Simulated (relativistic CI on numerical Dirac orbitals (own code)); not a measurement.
Line list: Electric-dipole lines, Cm87+

Calculated at this level of theory: Dirac-Coulomb-Breit CI, KLI orbitals optimised for each configuration, model QED, unscaled Slater integrals (own radial code, finite nucleus).

Configuration list (outside the closed core 1s2): 2s2 2p5, 2s 2p6, 2s2 2p4 3s, 2s2 2p4 3p, 2p6 3s, 2s2 2p4 3d, 2p6 3p, 2p6 3d, 2s 2p5 3s, 2s 2p5 3p, 2s 2p5 3d, 2s2 2p4 4s, 2s2 2p4 4p, 2s2 2p4 4d, 2s2 2p4 4f, 2s2 2p3 3s2, 2s2 2p3 3s 3p, 2s2 2p4 5s, 2s2 2p3 3s 3d, 2s2 2p4 5p, 2s2 2p3 3p2, 2s2 2p4 5d, 2s2 2p4 5f, 2s2 2p4 5g, 2s2 2p3 3p 3d, 2s 2p5 4s, 2s 2p5 4p, 2s 2p4 3s2, 2s2 2p3 3d2, 2s 2p5 4d, 2s 2p5 4f, 2s 2p4 3s 3p, 2s 2p4 3s 3d, 2s 2p4 3p2, 2s 2p4 3p 3d, 2s 2p5 5s. Levels of other configurations are missing.

| λ vac (Å) | Lower | Upper | A (s⁻¹) | log gf | S velocity/length |
| --- | --- | --- | --- | --- | --- |
| 0.5945 | 2s2 2p5 2P°_3/2 [1] | 2s2 2p4 3d 2D_3/2 [61] | 5.49e+15 | 0.07 | 1.00 |
| 0.5947 | 2s2 2p5 2P°_3/2 [1] | 2s2 2p4 3d 2F_5/2 [60] | 4.05e+15 | 0.11 | 1.00 |
| 0.7588 | 2s2 2p5 2P°_3/2 [1] | 2s2 2p4 3d 2D_5/2 [25] | 2.85e+15 | 0.17 | 1.00 |
| 0.7590 | 2s2 2p5 2P°_1/2 [2] | 2s2 2p4 3d 2P_1/2 [69] | 8.69e+15 | 0.18 | 1.00 |
| 0.7593 | 2s2 2p5 2P°_1/2 [2] | 2s2 2p4 3d 2D_3/2 [68] | 8.43e+15 | 0.46 | 1.00 |
| 0.7597 | 2s 2p6 2S_1/2 [3] | 2s 2p5 3d 2P°_3/2 [119] | 6.07e+15 | 0.32 | 0.99 |
| 0.7615 | 2s2 2p5 2P°_3/2 [1] | 2s2 2p4 3d 2P_3/2 [24] | 5.91e+15 | 0.31 | 1.00 |
| 0.7616 | 2s2 2p5 2P°_3/2 [1] | 2s2 2p4 3d 2D_5/2 [23] | 5.20e+15 | 0.43 | 1.00 |
| 0.7639 | 2s 2p6 2S_1/2 [3] | 2s 2p5 3d 2P°_1/2 [116] | 8.46e+15 | 0.17 | 0.99 |
| 2.1688 | 2s2 2p4 3p 4D°_7/2 [10] | 2s2 2p4 4d 4F_9/2 [90] | 4.16e+14 | 0.47 | 1.00 |
| 2.2270 | 2s2 2p4 3d 2D_3/2 [19] | 2s2 2p4 4f 2F°_5/2 [110] | 7.67e+14 | 0.53 | 1.00 |
| 2.2306 | 2s2 2p4 3d 4D_5/2 [17] | 2s2 2p4 4f 2G°_7/2 [99] | 6.29e+14 | 0.57 | 1.00 |
| 2.2324 | 2s2 2p4 3d 2F_7/2 [15] | 2s2 2p4 4f 2G°_9/2 [97] | 8.23e+14 | 0.79 | 1.00 |
| 2.3288 | 2s2 2p4 3d 2G_9/2 [63] | 2s2 2p4 4f 2H°_11/2 [236] | 8.38e+14 | 0.91 | 1.00 |
| 2.3312 | 2s2 2p4 3d 4F_9/2 [20] | 2s2 2p4 4f 4G°_11/2 [102] | 8.38e+14 | 0.91 | 1.00 |
| 2.3318 | 2s2 2p4 3d 2F_7/2 [21] | 2s2 2p4 4f 2G°_9/2 [101] | 7.03e+14 | 0.76 | 1.00 |
| 2.3388 | 2s2 2p4 3d 2D_5/2 [25] | 2s2 2p4 4f 2F°_7/2 [111] | 7.83e+14 | 0.71 | 0.99 |
| 2.3539 | 2s2 2p4 3d 2D_5/2 [23] | 2s2 2p4 4f 2F°_7/2 [105] | 5.93e+14 | 0.60 | 0.99 |
| 5.1640 | 2s2 2p4 4f 4G°_11/2 [102] | 2s2 2p4 5g 4H_13/2 [156] | 2.55e+14 | 1.15 | 1.00 |
| 7.7766 | 2s2 2p4 3s 4P_5/2 [4] | 2s2 2p4 3p 4D°_7/2 [10] | 2.33e+13 | 0.23 | 1.02 |

Terms are leading LS components. Brackets give the number of a level in order of energy, since labels repeat. The list gives strong lines, with weight on those to low levels, among the lowest 285 of 1520 levels, so that lines to higher ones, which can be the strongest, are missing. Levels whose partners in the same complex of configurations lie outside the list can be far off, and so can their lines. Rates are taken at the computed energies, electric ones in the length gauge. A velocity-to-length ratio far from 1 marks an uncertain rate.

At this charge energies of transitions that change n are usually good to better than 1 %, and those within a shell (Δn = 0) to a few per cent.

LS names give the leading component of a level, which can be under half, so a name can repeat, a term be missing and a line seem to break the LS rules.

Cost: the run behind this took 2.7 s of wall time on one thread (processor not recorded).
